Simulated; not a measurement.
`O[SiH]1CO[AsH]1`, 10 atoms. The species carries charge 0 and has multiplicity 1. Correlated methods include outer-core shells of As, which these sets cover unevenly. Scalar relativity is left out up to krypton. All runs use 4 threads of a server CPU on a shared host. Correlated methods freeze the cores.

Problem. How many basis functions does each run have, and how long does it take? RKS PBE0-D4/def2-QZVPP energy; RKS PBE0-D4/def2-TZVP frequencies; RKS CAM-B3LYP-D4/def2-TZVPP energy; RKS ωB97M-V/def2-SVP energy; RHF-CCSD(T)/def2-TZVPP energy; RKS ωB97M-V/def2-QZVPP energy; RKS HSE06 (plane-wave form)-D4/def2-TZVPP energy; RHF-CCSD(T)/def2-SVP energy; RKS PBE-D4/def2-TZVPP energy and forces; RKS PBE0-D4/def2-TZVP relaxation (9 steps); RHF-MP2/def2-QZVPP energy; direct RPA on PBE orbitals/def2-TZVPP energy. (An estimate is asked.)

Solution. Computed: Other jobs shared the machine, so times are rough.

```tsv
level	job	functions	wall time	peak host memory (GiB)
RKS PBE-D4/def2-TZVPP	energy and forces	253	2.5 s	0.36
RKS CAM-B3LYP-D4/def2-TZVPP	energy	253	3.5 s	0.86
RKS HSE06 (plane-wave form)-D4/def2-TZVPP	energy	253	3.5 s	0.8
RKS ωB97M-V/def2-SVP	energy	117	5 s	0.4
direct RPA on PBE orbitals/def2-TZVPP	energy	253	5.5 s	0.7
RHF-CCSD(T)/def2-SVP	energy	117	8 s	0.62
RKS PBE0-D4/def2-QZVPP	energy	480	9 s	2.1
RKS ωB97M-V/def2-QZVPP	energy	480	19 s	2.5
RHF-MP2/def2-QZVPP	energy	480	23 s	3.2
RKS PBE0-D4/def2-TZVP	relaxation (9 steps)	208	35 s	0.64
RKS PBE0-D4/def2-TZVP	frequencies	208	2.5 min	0.64
RHF-CCSD(T)/def2-TZVPP	energy	253	3.4 min	5.7
```

Hardware used for the timed runs behind this: 4 threads of Arm Neoverse V2. The machines were shared with other jobs. The program was a development build.
